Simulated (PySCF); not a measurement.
Cl2In (SMILES [Cl][In+][Cl]), charge +1, singlet, geometry from GFN2-xTB (such geometries of metal compounds can be far from the true shape) (all electrons, no relativity). Base run: PySCF with PBE/STO-3G.

Geometry (Å):
```xyz
3

In     0.0000     0.0000     0.0000
Cl     0.0000     0.0000     2.2997
Cl     0.0000     0.0000    -2.2997
```
Charge +1, spin multiplicity 1.
All else is at PySCF's defaults.
Base energy -6594.13559 Eh.

Variants of this job, named by their change:

```json
[
 {"change": "base", "ΔE vs base (eV)": "0.00", "<S^2>": "0.000", "SCF cycles": "7", "outcome": "converged"},
 {"change": "charge = 2; multiplicity = 4", "ΔE vs base (eV)": "19.84", "<S^2>": "3.751", "SCF cycles": "10", "outcome": "converged"},
 {"change": "charge = 0; multiplicity = 2", "ΔE vs base (eV)": "-4.45", "<S^2>": "0.751", "SCF cycles": "7", "outcome": "converged"},
 {"change": "charge = 3; multiplicity = 1", "ΔE vs base (eV)": "-", "<S^2>": "-", "SCF cycles": "50", "outcome": "not converged"},
 {"change": "charge = 1; multiplicity = 3", "ΔE vs base (eV)": "-", "<S^2>": "-", "SCF cycles": "50", "outcome": "not converged"},
 {"change": "charge = 2; multiplicity = 2", "ΔE vs base (eV)": "-", "<S^2>": "-", "SCF cycles": "50", "outcome": "not converged"},
 {"change": "charge = 2; multiplicity = 2; reference = restricted open-shell", "ΔE vs base (eV)": "-", "<S^2>": "-", "SCF cycles": "50", "outcome": "not converged"},
 {"change": "charge = 2; multiplicity = 4; reference = restricted open-shell", "ΔE vs base (eV)": "19.85", "<S^2>": "3.750", "SCF cycles": "14", "outcome": "converged"},
 {"change": "charge = 1; multiplicity = 5", "ΔE vs base (eV)": "-", "<S^2>": "-", "SCF cycles": "50", "outcome": "not converged"},
 {"change": "reference = unrestricted", "ΔE vs base (eV)": "0.00", "<S^2>": "0.000", "SCF cycles": "7", "outcome": "converged"}
]
```

Open shells are given as the SCF converged; they aren't shown to be the lowest states, and a large step between rows can be another state.

All states are at the same geometry, so the differences are vertical. Another spin state of an ion may lie lower. Anions depend strongly on diffuse functions, and one that lies above the neutral species isn't bound at this level. A row whose <S^2> is well above S(S+1) is a mixture of spin states.
